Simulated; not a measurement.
The numbers below are computed, except where a source is named.
Effect of the nuclear size on neutral moscovium, [Rn] 5f14 6d10 7s2 7p3. Code: a radial shooting solver on a logarithmic mesh with Libxc functionals. Model: Dirac Kohn-Sham, relativistic LDA (MacDonald-Vosko exchange, VWN5 correlation), spin-unpolarised, spherical densities, finite nucleus; open shells fill j = l - 1/2 first; Fermi nuclear charge, rms radius 6.1 fm. The rms radius is varied about that value; shifts are against it.

rms radius (fm)  total energy shift (eV)  density at nucleus (e/bohr^3)  1s1/2 shift (meV)  2s1/2 shift (meV)  6s1/2 shift (meV)  6p1/2 shift (meV)  7s1/2 shift (meV)  7p1/2 shift (meV)  7p3/2 shift (meV)
4.9378                             -1290                      5.554e+07            -449000             -99400               -537              -80.0              -71.6              -2.52               4.78
5.6458                              -509                      4.861e+07            -177000             -39000               -211              -31.6              -28.1             -0.997               1.88
6.1036                                 0                      4.498e+07              0.000              0.000              0.000              0.000              0.000              0.000              0.000
6.6468                               604                      4.132e+07             210000              46300                250               37.7               33.2               1.20              -2.25
7.5074                              1560                      3.659e+07             543000             120000                644               98.0               85.7               3.13              -5.82

Slopes of the eigenvalues against <r^2> in GHz/fm^2, as finite differences over the two radii next to the reference (eigenvalue slopes, not the field-shift constants of lines): 1s1/2 7600000, 2s1/2 1680000, 6s1/2 9040, 6p1/2 1360, 7s1/2 1210, 7p1/2 43.1, 7p3/2 -81.1.

Cost: 5 timed runs behind this took 0.34 to 0.56 s of wall time each (median 0.44 s), on one thread (processor not recorded).
